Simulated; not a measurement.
Basis sets compared for cis-Co(H2O)2(tfac)2 (C10H12CoF6O6). The state is a quartet with charge 0. Geometry PBE-D4/def2-SVP. The program on 2 threads of AMD EPYC 7R13 on a shared host and a share (18 GiB) of an NVIDIA H100 80GB HBM3; times are rough, and most runs start from earlier orbitals.

```xyz
35

Co   -0.317   -0.769    1.170
O    -1.250   -2.735    1.442
H    -0.373   -3.147    1.262
H    -1.695   -2.792    0.572
O    -0.045   -0.372    3.311
H    -0.877    0.157    3.311
H     0.644    0.320    3.242
O    -0.899   -0.848   -0.767
C    -1.449    0.148   -1.348
C    -1.305    0.218   -2.850
C    -2.140    1.198   -0.677
C    -2.309    1.266    0.712
C    -3.152    2.406    1.309
F    -4.280    1.911    1.867
F    -3.517    3.331    0.394
F    -2.457    3.037    2.281
O    -1.857    0.460    1.594
H    -1.200   -0.800   -3.269
H    -0.370    0.775   -3.074
H    -2.142    0.753   -3.337
H    -2.589    1.993   -1.285
O     1.201   -2.051    0.773
C     2.163   -1.782   -0.025
C     2.969   -2.957   -0.526
C     2.495   -0.469   -0.458
C     1.840    0.695   -0.024
C     2.231    2.038   -0.671
F     1.246    2.419   -1.526
F     3.381    1.974   -1.381
F     2.367    3.004    0.255
O     0.892    0.804    0.822
H     2.307   -3.633   -1.107
H     3.343   -3.545    0.337
H     3.822   -2.656   -1.161
H     3.323   -0.352   -1.168
```

Single mean-field runs in def2-TZVP are fitted with def2-universal-jkfit.

Binding counts from free atoms (Co quartet, O triplet, H doublet, C triplet, F doublet) in the same basis, without a counterpoise term.

```json
{"level": "PBE-D4/def2-SVP", "functions": "399", "energy (Eh)": "-2818.6691", "HOMO (eV)": "-4.26", "LUMO (eV)": "-3.52", "binding per atom (eV)": "4.81", "wall time": "6.5 s"}
{"level": "PBE0-D4/def2-SVP", "functions": "399", "energy (Eh)": "-2818.6906", "HOMO (eV)": "-6.83", "LUMO (eV)": "-1.97", "binding per atom (eV)": "4.62", "wall time": "9 s"}
```

Estimate the rows for PBE-D4/def2-TZVP (with forces), PBE0-D4/def2-TZVP.


| level | functions | energy (Eh) | HOMO (eV) | LUMO (eV) | binding per atom (eV) | wall time |
| --- | --- | --- | --- | --- | --- | --- |
| PBE-D4/def2-TZVP (with forces) | 799 | -2820.5318 | -4.60 | -3.90 | 4.68 | 10 s |
| PBE0-D4/def2-TZVP | 799 | -2820.5376 | -7.00 | -2.14 | 4.52 | 19 s |
